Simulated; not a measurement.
CH5AlBN can be A, `[NH2][Al]1[BH][CH2]1`, or B, `B[N]1[CH2][AlH]1`.

Isolated molecules relaxed with PBE0-D4/def2-TZVP; ΔE leaves out vibrations. CBS: MP2 limit from def2 TZ/QZ plus the TZ coupled-cluster correction, frozen cores. Functionals use def2-TZVPP. B3LYP here is the variant with VWN-RPA as its local correlation; programs differ in this. One conformer a species, not always the lowest.

**Question.** Which isomer does CCSD(T)/CBS put lower? Give the gap. (Best estimate.)

**Answer.** The program gave: A, by 2.2 kcal/mol.

**Question.** Give E(B) − E(A) in kcal/mol with B2PLYP, PBE-D4, B3LYP-D4, CCSD(T)/def2-TZVPP, PBE0-D4, CCSD/def2-TZVPP, CCSD(T)/def2-SVP. (Estimate.)

**Answer.** The calculation gave: B2PLYP -0.2, PBE-D4 3.7, B3LYP-D4 -1.0, CCSD(T)/def2-TZVPP 1.5, PBE0-D4 2.4, CCSD/def2-TZVPP 0.0, CCSD(T)/def2-SVP -2.8. The order is the other way round with B2PLYP, B3LYP-D4, CCSD(T)/def2-SVP.

**Question.** Does the order hold for the free energy at 298.15 K (harmonic terms from PBE0-D4)? (An estimate is asked.)

**Answer.** The calculation gave: Yes: G(B) − G(A) = +1.0 kcal/mol, for one conformer each.

Largest T1 diagnostic: 0.014.

In def2-TZVPP, CCSD(T) changes the Hartree–Fock value by +9.1 kcal/mol (the triples alone add +1.5 kcal/mol) and MP2 changes it by +8.8 kcal/mol. From PBE to PBE0 (25 % exact exchange), in def2-TZVPP and without D4, E(B) − E(A) moves by −1.3 kcal/mol.

Wall-clock times of runs on species here (9 atoms): CCSD(T)/def2-SVP single point (2 runs), 1.9 to 2.1 s each; PBE0-D4/def2-TZVPP single point (2 runs), 2.6 to 2.7 s each; PBE0-D4/def2-TZVP relaxation (2 runs), 23 to 30 s each; PBE0-D4/def2-TZVP vibrational analysis (2 runs), 92 to 98 s each. They ran on 2 threads of Arm Neoverse V2. The hosts were shared, and the program was a development build.
